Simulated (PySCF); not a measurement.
Input for PySCF:
```python
from pyscf import gto, scf, dft

mol = gto.Mole()
mol.atom = '''
    O    -0.03219574    0.01611315    0.66978750
    C     0.02502329   -0.01252352   -0.52057460
    H     0.02949294    0.89965871   -1.14088032
    H     0.07793327   -0.95342279   -1.09397208
'''
mol.basis = '6-31g**'
mol.verbose = 4
mol.build()

mf = dft.RKS(mol)
mf.xc = 'pbe'
mf.kernel()
```

Q: What is the computed dipole moment (PBE/6-31G** (PySCF))?

A: 1.95 D

Q: Estimate the Mulliken (on the basis functions themselves) charges in atom order that PBE/6-31G** returns for this input.

A: O1 -0.28, C2 0.12, H3 0.08, H4 0.08

Q: Predict the nuclear repulsion energy from PBE/6-31G**.

A: 31.5501 Eh

Q: What HOMO-LUMO gap does PBE/6-31G** give?

A: 3.76 eV
